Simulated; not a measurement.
Am I, configuration [Rn] 5f5.25 6d1.75 7s2 (fractional occupations, a model configuration). Calculated with a radial shooting solver on a logarithmic mesh with Libxc functionals: scalar-relativistic Kohn-Sham, PBEsol, spin-unpolarised, spherical densities, finite nucleus; Fermi nuclear charge, rms radius 5.9048 fm.

X-ray form factor f0, the Fourier transform of the density (f0(0) = 95):

| sin(theta)/lambda (1/angstrom) | f0 (electrons) |
|---|---|
| 0.05 | 93.284 |
| 0.1 | 89.237 |
| 0.15 | 84.506 |
| 0.2 | 79.803 |
| 0.25 | 75.284 |
| 0.3 | 71.019 |
| 0.4 | 63.460 |
| 0.5 | 57.184 |
| 0.6 | 51.896 |
| 0.8 | 43.367 |
| 1 | 36.858 |
| 1.25 | 30.610 |
| 1.5 | 25.628 |
| 2 | 18.528 |

Run time: the calculation behind this took 0.14 s of wall time on one thread (processor not recorded).
